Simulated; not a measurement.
Reactions of `[SiH3]CC[SiH3]`.

Computed with an electronic-structure code on PBE0-D4/def2-TZVP structures; ΔE is electronic, products minus reactants. CCSD(T)/CBS adds triple-zeta CCSD(T) − MP2 to the extrapolated MP2 energy (def2 sets, frozen cores). This one scheme is used for every species. Functionals use def2-TZVPP. Elements past krypton have def2 core potentials. For As, Ge, I outer-core shells are correlated without core-valence functions, which leaves a few kJ/mol of doubt a bond. Scalar relativity is left out up to krypton. Each species was taken in one conformer, which may not be the lowest.

```csv
reaction,CCSD(T)/CBS(def2) (eV)
`[SiH3]CC[SiH3]` + `NC(F)([SiH3])S` → `F[SiH2]CC[SiH3]` + `NC([SiH3])S`,-2.00
`[SiH3]CC[SiH3]` + `C=CS` → `C=CSC[SiH3]` + `C[SiH3]`,-0.12
`[SiH3]CC[SiH3]` + `N=C1O[SiH]1O` → `O[SiH2]CC[SiH3]` + `N=C1O[SiH2]1`,0.31
`[SiH3]CC[SiH3]` + HI → `[SiH3]CI` + `C[SiH3]`,-0.18
`[SiH3]CC[SiH3]` + `[OH][GeH2][OH]` → `[OH][GeH2][O][SiH3]` + `CC[SiH3]`,?
`[SiH3]CC[SiH3]` + `C=N` → `C=NC[SiH3]` + `C[SiH3]`,?
`[SiH3]CC[SiH3]` + `O[SiH2]O[SiH2]S` → `[SiH3]O[SiH2]S` + `O[SiH2]CC[SiH3]`,0.26
`[SiH3]CC[SiH3]` + `NC1=C[SiH2]1` → `NC1=C[SiH]1[SiH3]` + `CC[SiH3]`,-0.13
`[SiH3]CC[SiH3]` + `C[O][AlH][SH]` → `C[O][AlH][S][SiH3]` + `CC[SiH3]`,?
`[SiH3]CC[SiH3]` + `C1[SiH2][AsH]1` → `[SiH3][As]1C[SiH2]1` + `CC[SiH3]`,-0.52
```

Q: Fill in the missing values. (An estimate is asked.)

A: Computed: `[SiH3]CC[SiH3]` + `[OH][GeH2][OH]` → `[OH][GeH2][O][SiH3]` + `CC[SiH3]`: -1.17 eV; `[SiH3]CC[SiH3]` + `C=N` → `C=NC[SiH3]` + `C[SiH3]`: +0.05 eV; `[SiH3]CC[SiH3]` + `C[O][AlH][SH]` → `C[O][AlH][S][SiH3]` + `CC[SiH3]`: -0.72 eV.

Largest T1 diagnostic: 0.017, for `N=C1O[SiH2]1`.

Wall-clock times of runs on species here (2 to 15 atoms): PBE0-D4/def2-TZVPP single point (25 runs), 0.35 to 4.5 s each on 2 to 4 threads, plus one NVIDIA H100 GPU for one of the runs; PBE0-D4/def2-TZVP vibrational analysis (19 runs), 3.6 s to 5.7 min each on 2 to 4 threads, plus one NVIDIA H100 GPU for one of the runs. They ran on various AMD EPYC, Arm Neoverse and Intel Xeon processors (where recorded). Some hosts and some GPUs were shared, and the program was a development build.
